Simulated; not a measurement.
The B1–H2 bond of BH6N (SMILES B.N) is stretched (multiplicity 1, the rest rigid).
Geometry at rest (charge 0, multiplicity 1):
| atom | x (Å) | y (Å) | z (Å) |
|---|---|---|---|
| B | 0.2411 | 0.7165 | 0.5414 |
| H | 1.0605 | 0.2665 | 1.3068 |
| H | 0.6902 | 1.5428 | -0.2170 |
| H | -0.7851 | 1.0601 | 1.0786 |
| N | -0.1889 | -0.5612 | -0.4241 |
| H | -0.5824 | -1.3176 | 0.1283 |
| H | 0.6167 | -0.9253 | -0.9248 |
| H | -0.8834 | -0.2803 | -1.1103 |

Correlated levels freeze the cores.

Codes used: unnamed code (Gaussian orbitals). Values without a source in brackets are computed.

Energies above the point at 1.208 Å (the B3LYP-D3(BJ) bond length), FIC-MRCISD+Q on CASSCF(2,2)/cc-pVTZ (kcal/mol): 4.57 at 1.087 Å; 2.84 at 1.329 Å; 106.35 at 3.866 Å.

Q: Take the last value as the depth D of a Morse curve D(1 − e^(−a(R − R₀)))², fit a and R₀ to the two near points, and test it at 1.631 and 2.114 Å.

A: 
With D = 106.4, both near points (counted from the curve's value at 1.208 Å) are met by a = 1.52 Å⁻¹ and R₀ = 1.212 Å, so k = 2Da² = 489 kcal/(mol Å²). The curve then gives 23.5 and 59.1 kcal/mol; the level itself gives 22.8 and 58.2, so Morse is off by 0.7 and 0.9.

The program is a first-principles code.
